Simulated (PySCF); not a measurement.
A survey of ¹⁵N NMR shifts

PySCF calculation with coordinates at the GFN2-xTB level and shielding tensors at PBE0/pcSseg-1 (GIAO); no solvent model, single conformer, averaged over atoms made equivalent by symmetry, fast rotation or ring inversion, non-relativistic.

Shieldings were converted by a linear fit to measured shifts: ¹⁵N: δ = -148.07 − 0.921σ (rms 6.3 ppm, 71 shifts vs CH3NO2, solution or neat liquid). A few per cent of atoms miss by over 2 rms, more outside the fitted compound classes.

Q: Give the ¹⁵N shifts of `CC(C)(C)c1nccnn1`, `N#CC/C=N\[SiH3]`, `Cc1nncnc1F`, `CNNC`, `C=Cn1nc(C)c(C(F)(F)F)n1`, `c1cnn(C2CCCC2)n1`, `C[C@H](C#N)OC(C)(C)C`, `C#Cc1nnc(C(F)(F)F)o1`.

A: 
| compound | environment | δ (ppm) |
| --- | --- | --- |
| [CH3:1][C:2]([CH3:3])([CH3:4])[c:5]1[n:6][cH:7][cH:8][n:9][n:10]1 | N9: pyridine-type ring nitrogen | 62.3 |
| [CH3:1][C:2]([CH3:3])([CH3:4])[c:5]1[n:6][cH:7][cH:8][n:9][n:10]1 | N10: pyridine-type ring nitrogen | 11.1 |
| [CH3:1][C:2]([CH3:3])([CH3:4])[c:5]1[n:6][cH:7][cH:8][n:9][n:10]1 | N6: pyridine-type ring nitrogen | -97.8 |
| [N:1]#[C:2][CH2:3]/[CH:4]=[N:5]\[SiH3:6] | N5: imine nitrogen | -37.8 |
| [N:1]#[C:2][CH2:3]/[CH:4]=[N:5]\[SiH3:6] | N1: nitrile nitrogen | -110.2 |
| [CH3:1][c:2]1[n:3][n:4][cH:5][n:6][c:7]1[F:8] | N3: pyridine-type ring nitrogen | 63.0 |
| [CH3:1][c:2]1[n:3][n:4][cH:5][n:6][c:7]1[F:8] | N4: pyridine-type ring nitrogen | 0.6 |
| [CH3:1][c:2]1[n:3][n:4][cH:5][n:6][c:7]1[F:8] | N6: pyridine-type ring nitrogen | -125.0 |
| CNNC | nitrogen bonded to O or N (×2) | -300.0 |
| [CH2:1]=[CH:2][n:3]1[n:4][c:5]([CH3:6])[c:7]([C:8]([F:9])([F:10])[F:11])[n:12]1 | N4: pyridine-type nitrogen of an azole | -59.6 |
| [CH2:1]=[CH:2][n:3]1[n:4][c:5]([CH3:6])[c:7]([C:8]([F:9])([F:10])[F:11])[n:12]1 | N12: pyridine-type nitrogen of an azole | -67.3 |
| [CH2:1]=[CH:2][n:3]1[n:4][c:5]([CH3:6])[c:7]([C:8]([F:9])([F:10])[F:11])[n:12]1 | N3: pyrrole-type ring nitrogen | -135.3 |
| [cH:1]1[cH:2][n:3][n:4]([CH:5]2[CH2:6][CH2:7][CH2:8][CH2:9]2)[n:10]1 | N3/10: pyridine-type nitrogen of an azole (×2) | -65.7 |
| [cH:1]1[cH:2][n:3][n:4]([CH:5]2[CH2:6][CH2:7][CH2:8][CH2:9]2)[n:10]1 | N4: pyrrole-type ring nitrogen | -120.6 |
| C[C@H](C#N)OC(C)(C)C | nitrile nitrogen | -114.2 |
| [CH:1]#[C:2][c:3]1[n:4][n:5][c:6]([C:7]([F:8])([F:9])[F:10])[o:11]1 | N4: pyridine-type nitrogen of an azole | -50.7 |
| [CH:1]#[C:2][c:3]1[n:4][n:5][c:6]([C:7]([F:8])([F:9])[F:10])[o:11]1 | N5: pyridine-type nitrogen of an azole | -54.7 |

Time and hardware: 8 timed runs behind this (PBE0/pcSseg-1 NMR shielding; inputs of 12 to 22 atoms) took 29 s to 2.3 min of wall time each (median 55 s), on one thread of Arm Neoverse N1 or Arm Neoverse V1 (where recorded). Some hosts were shared with other jobs.
